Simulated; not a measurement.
Steps of a relaxation of C4H6Se, SMILES `C/C=C1/C[Se]1` with RKS PBE0-D4/def2-TZVP.

```sh
$ dft run in.yaml --threads 4 --pin off --events-out ev --progress --plain --max-ram 10444MiB
```

```yaml
crystal:
  periodic: [false, false, false]
  atoms:
    - {symbol: C, position_ang: [-1.119661, -1.450154, 0.293441]}
    - {symbol: C, position_ang: [0.094215, -0.589181, 0.455777]}
    - {symbol: C, position_ang: [0.323976, 0.560556, -0.190818]}
    - {symbol: C, position_ang: [1.233683, 1.676049, -0.388677]}
    - {symbol: Se, position_ang: [-0.460079, 1.730029, -1.480069]}
    - {symbol: H, position_ang: [-1.677108, -1.548271, 1.250230]}
    - {symbol: H, position_ang: [-1.809944, -1.031642, -0.465186]}
    - {symbol: H, position_ang: [-0.846247, -2.481333, -0.018010]}
    - {symbol: H, position_ang: [0.873024, -0.918503, 1.168466]}
    - {symbol: H, position_ang: [1.301607, 2.465843, 0.381362]}
    - {symbol: H, position_ang: [2.151935, 1.529708, -0.985915]}
basis:
  gaussian: {orbitals: def2-TZVP}
hamiltonian: {xc: pbe0, dispersion: d4}
relax: {f_tol: 0.005, max_steps: 150}
```

Positions (Å) and forces (eV/Å) along the path, 8 of 8 steps:

```xyz
11
step=1 energy=-69582.9167 eV
C    -1.120   -1.450    0.293   -0.247   -0.148   -0.047
C     0.094   -0.589    0.456    0.359    0.710   -0.261
C     0.324    0.561   -0.191   -0.065   -0.556    0.342
C     1.234    1.676   -0.389    0.076    0.010    0.041
Se   -0.460    1.730   -1.480    0.390   -0.190    0.371
H    -1.677   -1.548    1.250    0.296    0.081   -0.450
H    -1.810   -1.032   -0.465    0.360   -0.184    0.372
H    -0.846   -2.481   -0.018   -0.093    0.519    0.138
H     0.873   -0.919    1.168   -0.408    0.169   -0.370
H     1.302    2.466    0.381   -0.101   -0.463   -0.445
H     2.152    1.530   -0.986   -0.569    0.052    0.309
11
step=2 energy=-69582.9719 eV
C    -1.112   -1.437    0.290   -0.087   -0.074   -0.001
C     0.097   -0.585    0.456    0.105    0.159   -0.044
C     0.324    0.550   -0.183    0.014   -0.057    0.049
C     1.226    1.659   -0.382   -0.005    0.048   -0.035
Se   -0.454    1.712   -1.466    0.109   -0.068    0.111
H    -1.662   -1.534    1.237    0.085    0.017   -0.135
H    -1.791   -1.017   -0.460    0.106   -0.051    0.108
H    -0.839   -2.455   -0.024   -0.034    0.150    0.042
H     0.866   -0.912    1.161   -0.122    0.031   -0.096
H     1.284    2.445    0.372   -0.017   -0.153   -0.110
H     2.127    1.517   -0.981   -0.153   -0.002    0.109
11
step=3 energy=-69582.9761 eV
C    -1.109   -1.434    0.289   -0.001   -0.006    0.004
C     0.098   -0.580    0.454    0.001    0.004    0.001
C     0.322    0.550   -0.184   -0.009    0.000   -0.007
C     1.220    1.657   -0.385   -0.016   -0.010   -0.003
Se   -0.455    1.707   -1.465    0.037    0.002    0.020
H    -1.653   -1.531    1.233   -0.003   -0.001    0.009
H    -1.785   -1.013   -0.455   -0.009    0.006   -0.008
H    -0.835   -2.445   -0.025    0.003   -0.008   -0.005
H     0.862   -0.906    1.157    0.002   -0.012    0.010
H     1.281    2.431    0.373   -0.011    0.023    0.003
H     2.120    1.507   -0.972    0.006    0.003   -0.023
11
step=4 energy=-69582.9762 eV
C    -1.109   -1.434    0.289   -0.002   -0.001    0.000
C     0.098   -0.581    0.455    0.004    0.005   -0.001
C     0.323    0.549   -0.183   -0.001   -0.003    0.002
C     1.221    1.656   -0.384    0.000    0.014   -0.008
Se   -0.451    1.707   -1.464   -0.007   -0.002   -0.005
H    -1.653   -1.533    1.234    0.000   -0.001    0.004
H    -1.786   -1.011   -0.454   -0.003    0.002   -0.002
H    -0.836   -2.445   -0.028    0.002   -0.003   -0.003
H     0.861   -0.909    1.159   -0.001   -0.005    0.005
H     1.279    2.435    0.370    0.003   -0.003    0.005
H     2.120    1.509   -0.975    0.004   -0.004    0.003
11
step=5 energy=-69582.9762 eV rejected
C    -1.110   -1.434    0.289    0.041    0.038    0.007
C     0.098   -0.580    0.458   -0.040   -0.027   -0.006
C     0.324    0.549   -0.182    0.003    0.001    0.001
C     1.222    1.657   -0.385   -0.009   -0.011    0.008
Se   -0.450    1.704   -1.467    0.001    0.002   -0.005
H    -1.651   -1.540    1.235    0.001   -0.003    0.002
H    -1.790   -1.007   -0.449   -0.001    0.000   -0.003
H    -0.835   -2.442   -0.036   -0.001   -0.003   -0.001
H     0.858   -0.907    1.165    0.005    0.000   -0.001
H     1.279    2.436    0.368    0.000    0.002   -0.002
H     2.121    1.508   -0.974    0.001    0.001   -0.001
11
step=6 energy=-69582.9763 eV
C    -1.110   -1.434    0.289    0.005    0.005    0.000
C     0.098   -0.581    0.456   -0.004   -0.002   -0.001
C     0.324    0.549   -0.183    0.002    0.000    0.001
C     1.221    1.657   -0.384   -0.001   -0.001   -0.002
Se   -0.451    1.705   -1.467    0.000    0.000    0.000
H    -1.651   -1.536    1.235    0.001   -0.002    0.000
H    -1.788   -1.009   -0.451   -0.001    0.000    0.001
H    -0.836   -2.443   -0.032   -0.001    0.000   -0.001
H     0.860   -0.909    1.161   -0.001    0.000    0.002
H     1.278    2.436    0.370    0.000    0.000    0.000
H     2.121    1.508   -0.974    0.000    0.000    0.001
11
step=7 energy=-69582.9763 eV
C    -1.110   -1.433    0.290    0.000    0.001    0.000
C     0.097   -0.580    0.457    0.000    0.000    0.000
C     0.324    0.549   -0.183    0.000    0.001    0.000
C     1.221    1.657   -0.385   -0.001    0.000    0.000
Se   -0.449    1.703   -1.469    0.000    0.000    0.000
H    -1.649   -1.542    1.236    0.000   -0.001    0.000
H    -1.791   -1.006   -0.447    0.000    0.000    0.000
H    -0.836   -2.441   -0.038    0.000    0.000    0.000
H     0.858   -0.907    1.164    0.000    0.000    0.000
H     1.277    2.436    0.368    0.000    0.000    0.000
H     2.122    1.507   -0.973    0.000    0.000    0.000
11
step=8 energy=-69582.9763 eV
C    -1.110   -1.433    0.290   -0.001   -0.002   -0.001
C     0.097   -0.579    0.459    0.002    0.000    0.000
C     0.324    0.549   -0.182   -0.002    0.000   -0.001
C     1.221    1.656   -0.385    0.002   -0.001   -0.001
Se   -0.447    1.700   -1.473   -0.001    0.001    0.001
H    -1.645   -1.548    1.237    0.001    0.001    0.000
H    -1.794   -1.002   -0.442    0.000    0.000    0.000
H    -0.836   -2.438   -0.044    0.000    0.000    0.000
H     0.857   -0.906    1.166   -0.001    0.001    0.002
H     1.276    2.438    0.366    0.000    0.000    0.001
H     2.123    1.507   -0.971    0.001    0.000    0.000
```

Run time 37 s (4 threads of an Arm Neoverse V1 on a shared host); peak host memory 0.6 GiB.
